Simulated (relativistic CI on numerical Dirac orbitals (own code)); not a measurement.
# Og64+: computed level list

Method of calculation: Dirac-Coulomb-Breit CI, orbitals from a KLI potential per configuration, a model potential for QED, unscaled Slater integrals (own radial code, finite nucleus).

CI space (outside the closed core [Ar] 3d10 4d10): 4s²4p⁶4f⁸, 4s²4p⁶4f⁷5s, 4s²4p⁵4f⁹, 4s4p⁶4f⁹, 4p⁶4f⁹5s. Levels of other configurations are missing.

The lowest level is 4s²4p⁶4f⁸ ³H6, with 28 % of that term; Hund's rules for 4s²4p⁶4f⁸ give ⁷F with J = 6, of which the calculation keeps J, while another term leads.

```tsv
No.	Configuration	Term	J	E (cm⁻¹)	%	Lifetime (s)	jj configuration (%)
1	4s²4p⁶4f⁸	³H	6	0	28		4f7/2^2 (97)
2	4s²4p⁶4f⁸	³F	4	17800	27	1.84e+04	4f7/2^2 (98)
3	4s²4p⁶4f⁸	³P	2	86241	23	8.19e+00	4f7/2^2 (95)
4	4s²4p⁶4f⁸	³P	0	197510	52	2.97e-01	4f7/2^2 (89)
5	4s²4p⁶4f⁸	⁵G	5	387051	30	5.69e-07	4f5/2^5 4f7/2^3 (97)
6	4s²4p⁶4f⁸	⁷F	6	387304	30	4.95e-07	4f5/2^5 4f7/2^3 (95)
7	4s²4p⁶4f⁸	⁵F	3	407738	21	4.33e-07	4f5/2^5 4f7/2^3 (97)
8	4s²4p⁶4f⁸	³M	10	428064	41		4f5/2^5 4f7/2^3 (99)
9	4s²4p⁶4f⁸	⁵D	4	428520	31	5.84e-07	4f5/2^5 4f7/2^3 (97)
10	4s²4p⁶4f⁸	³I	7	440398	29	1.40e-06	4f5/2^5 4f7/2^3 (99)
11	4s²4p⁶4f⁸	⁵D	1	451108	37	4.72e-07	4f5/2^5 4f7/2^3 (95)
12	4s²4p⁶4f⁸	³K	8	462286	36	7.25e-03	4f5/2^5 4f7/2^3 (99)
13	4s²4p⁶4f⁸	³G	5	471024	27	1.48e-06	4f5/2^5 4f7/2^3 (99)
14	4s²4p⁶4f⁸	³L	9	472308	34	1.82e-03	4f5/2^5 4f7/2^3 (99)
15	4s²4p⁶4f⁸	³H	6	485816	32	4.62e-05	4f5/2^5 4f7/2^3 (99)
16	4s²4p⁶4f⁸	³H	5	488499	26	7.60e-07	4f5/2^5 4f7/2^3 (99)
17	4s²4p⁶4f⁸	³F	3	492558	22	1.67e-06	4f5/2^5 4f7/2^3 (98)
18	4s²4p⁶4f⁸	³I	7	503280	31	1.27e-05	4f5/2^5 4f7/2^3 (99)
19	4s²4p⁶4f⁸	³F	2	510347	38	1.45e-06	4f5/2^5 4f7/2^3 (96)
20	4s²4p⁶4f⁸	³P	2	537826	30	6.51e-06	4f5/2^5 4f7/2^3 (95)
21	4s²4p⁶4f⁸	⁵D	3	547508	23	1.58e-06	4f5/2^5 4f7/2^3 (97)
22	4s²4p⁶4f⁸	³H	4	549225	24	3.25e-05	4f5/2^5 4f7/2^3 (97)
23	4s²4p⁶4f⁸	³H	6	550601	29	4.82e-05	4f5/2^5 4f7/2^3 (96)
24	4s²4p⁶4f⁸	³K	8	555309	36	2.56e-04	4f5/2^5 4f7/2^3 (97)
25	4s²4p⁶4f⁸	³F	4	559261	25	2.92e-05	4f5/2^5 4f7/2^3 (94)
26	4s²4p⁶4f⁸	³F	2	566621	32	1.13e-06	4f5/2^5 4f7/2^3 (94)
27	4s²4p⁶4f⁸	³P	0	573199	45	3.32e-05	4f5/2^5 4f7/2^3 (83)
28	4s²4p⁶4f⁸	³H	5	584340	22	3.45e-05	4f5/2^5 4f7/2^3 (96)
29	4s²4p⁶4f⁸	³I	7	597541	33	2.73e-05	4f5/2^5 4f7/2^3 (98)
30	4s²4p⁶4f⁸	³D	1	606618	33	1.25e-06	4f5/2^5 4f7/2^3 (96)
31	4s²4p⁶4f⁸	³F	3	628661	34	2.98e-06	4f5/2^5 4f7/2^3 (96)
32	4s²4p⁶4f⁸	³D	1	656024	44	1.43e-06	4f5/2^5 4f7/2^3 (95)
33	4s²4p⁶4f⁸	³I	6	662068	24	5.29e-05	4f5/2^5 4f7/2^3 (92)
34	4s²4p⁶4f⁸	³H	4	673919	28	1.14e-05	4f5/2^5 4f7/2^3 (95)
35	4s²4p⁶4f⁸	³G	4	706437	34	1.61e-05	4f5/2^5 4f7/2^3 (94)
36	4s²4p⁶4f⁸	³F	2	707279	31	4.44e-05	4f5/2^5 4f7/2^3 (91)
37	4s²4p⁶4f⁸	³G	3	717035	29	2.51e-05	4f5/2^5 4f7/2^3 (93)
38	4s²4p⁶4f⁸	³H	5	725928	29	1.28e-05	4f5/2^5 4f7/2^3 (93)
39	4s²4p⁶4f⁸	⁷F	4	798585	42	2.64e-07	4f5/2^4 4f7/2^4 (96)
40	4s²4p⁶4f⁸	⁷F	6	810764	33	2.60e-07	4f5/2^4 4f7/2^4 (96)
41	4s²4p⁶4f⁸	⁷F	2	819412	40	2.23e-07	4f5/2^4 4f7/2^4 (96)
42	4s²4p⁶4f⁸	⁷F	5	819904	41	3.11e-07	4f5/2^4 4f7/2^4 (93)
43	4s²4p⁶4f⁸	⁷F	0	838793	42	2.29e-07	4f5/2^4 4f7/2^4 (95)
44	4s²4p⁶4f⁸	⁵L	10	843391	44	6.37e-07	4f5/2^4 4f7/2^4 (99)
45	4s²4p⁶4f⁸	⁵H	7	845301	42	4.82e-07	4f5/2^4 4f7/2^4 (99)
46	4s²4p⁶4f⁸	⁵L	9	851126	51	6.76e-07	4f5/2^4 4f7/2^4 (98)
47	4s²4p⁶4f⁸	⁵L	8	859756	40	7.04e-07	4f5/2^4 4f7/2^4 (98)
48	4s²4p⁶4f⁸	⁵D	3	863231	21	2.97e-07	4f5/2^4 4f7/2^4 (95)
49	4s²4p⁶4f⁸	³O	12	871313	62	6.52e-02	4f5/2^4 4f7/2^4 (100)
50	4s²4p⁶4f⁸	⁵I	4	873680	26	3.18e-07	4f5/2^4 4f7/2^4 (98)
51	4s²4p⁶4f⁸	⁵H	6	874597	41	4.21e-07	4f5/2^4 4f7/2^4 (99)
52	4s²4p⁶4f⁸	³N	11	875724	56	2.66e-06	4f5/2^4 4f7/2^4 (100)
53	4s²4p⁶4f⁸	⁵F	5	891420	20	3.65e-07	4f5/2^4 4f7/2^4 (98)
54	4s²4p⁶4f⁸	⁵I	8	893087	30	5.75e-07	4f5/2^4 4f7/2^4 (99)
55	4s²4p⁶4f⁸	⁵K	9	893159	44	5.37e-07	4f5/2^4 4f7/2^4 (99)
56	4s²4p⁶4f⁸	⁵H	4	899472	22	4.47e-07	4f5/2^4 4f7/2^4 (96)
57	4s²4p⁶4f⁸	⁵I	7	904322	38	6.58e-07	4f5/2^4 4f7/2^4 (98)
58	4s²4p⁶4f⁸	⁵G	6	905278	23	4.66e-07	4f5/2^4 4f7/2^4 (98)
59	4s²4p⁶4f⁸	³M	10	911262	72	3.43e-06	4f5/2^4 4f7/2^4 (100)
60	4s²4p⁶4f⁸	⁵G	2	912963	37	4.15e-07	4f5/2^4 4f7/2^4 (97)
61	4s²4p⁶4f⁸	⁵H	3	915902	26	4.91e-07	4f5/2^4 4f7/2^4 (97)
62	4s²4p⁶4f⁸	⁵I	5	919293	23	4.15e-07	4f5/2^4 4f7/2^4 (98)
63	4s²4p⁶4f⁸	⁵D	1	924533	32	4.47e-07	4f5/2^4 4f7/2^4 (93)
64	4s²4p⁶4f⁸	⁵G	4	930679	23	3.72e-07	4f5/2^4 4f7/2^4 (99)
65	4s²4p⁶4f⁸	⁵F	1	932797	32	3.30e-07	4f5/2^4 4f7/2^4 (95)
66	4s²4p⁶4f⁸	³K	8	932921	44	1.76e-06	4f5/2^4 4f7/2^4 (100)
67	4s²4p⁶4f⁸	⁵H	7	934377	35	6.77e-07	4f5/2^4 4f7/2^4 (99)
68	4s²4p⁶4f⁸	³I	6	941910	28	7.88e-07	4f5/2^4 4f7/2^4 (97)
69	4s²4p⁶4f⁸	⁵P	3	943142	22	5.19e-07	4f5/2^4 4f7/2^4 (96)
70	4s²4p⁶4f⁸	³H	5	947189	29	8.56e-07	4f5/2^4 4f7/2^4 (97)
```

Energies count from the lowest computed level; lifetimes are radiative, by E1, M1, E2, M2 decay to levels of this space only; some are left blank where a channel outside the calculation adds to the decay or the decay crosses a small, uncertain gap. Filled j subshells are mostly left out of the jj labels.

The mean weight of the leading LS term, summed over parents, in these 70 levels is 33 %, and that of the leading jj configuration (from the same eigenvectors) 96 %, so jj coupling describes them better and the LS labels are nominal.

At this charge energies of transitions that change n are usually good to better than 1 %, and those within a shell (Δn = 0) to a few per cent.

LS names give the leading component of a level, which can be under half, so a name can repeat, a term be missing and a line seem to break the LS rules.

Cost: the calculation behind this took 2.8 s of wall time on one thread (processor not recorded).
